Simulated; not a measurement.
Someone meant to run PBE0/def2-SV(P) on F3S, charge -1, singlet, geometry from GFN2-xTB (a state made from the parent by changing its charge) (a gas-phase anion, which may not be bound at this level).

Input for the program:
Input:
```yaml
crystal:
  periodic: [false, false, false]
  atoms:
    - {symbol: F, position_ang: [1.71325357, -0.67410845, 0.10089376]}
    - {symbol: S, position_ang: [0.19449596, 0.33154171, 0.05171025]}
    - {symbol: F, position_ang: [-1.41601136, 1.18079348, -0.02186657]}
    - {symbol: F, position_ang: [-0.64301281, -1.09609250, -0.17095651]}
basis:
  gaussian:
    orbitals: def2-SV_P_.json
hamiltonian:
  xc: pbe0
total_charge: -1
magnetization: {spin_polarized: true, initial_magnetization: 2}
```
The basis file holds def2-SV(P) in the JSON format of the Basis Set Exchange.

Output, abridged:

```
Functional definition: PBE0
546 factors; integrals over basis functions are off by at most 1.1e-3 eV
mean field evaluation 1: about -18959.9419 eV, gradient 1.6e1 eV
mean field evaluation 2: about -18959.5053 eV, gradient 2.0e1 eV
mean field evaluation 4: about -18960.9835 eV, gradient 7.0e-1 eV
mean field evaluation 8: about -18961.0800 eV, gradient 1.1e-1 eV
mean field evaluation 16: about -18961.0801 eV, gradient 8.3e-5 eV
mean field -18961.08008067 eV, -696.8068406829 hartree, gradient 2.3e-5 eV, S^2 2.003720; 0 other end points of the search recorded, 0 dependent functions left out
reference -18961.08008870 eV, -696.8068409782 hartree; 23, 21 occupied and 37, 39 virtual orbitals, 546 factors
Total energy: -18961.08008870 eV, -696.8068409782 hartree
```

Question: Find the mistake and give the fix.

Answer: 2 unpaired electrons were typed, another state of the same parity. The run ends without an error, but with the wrong result: -696.80684 Eh against -696.91583 Eh for the correct input (68.4 kcal/mol). Signs: <S^2> 2.00 in place of 0.00. Mend: 0.
```diff
 total_charge: -1
-magnetization: {spin_polarized: true, initial_magnetization: 2}
```
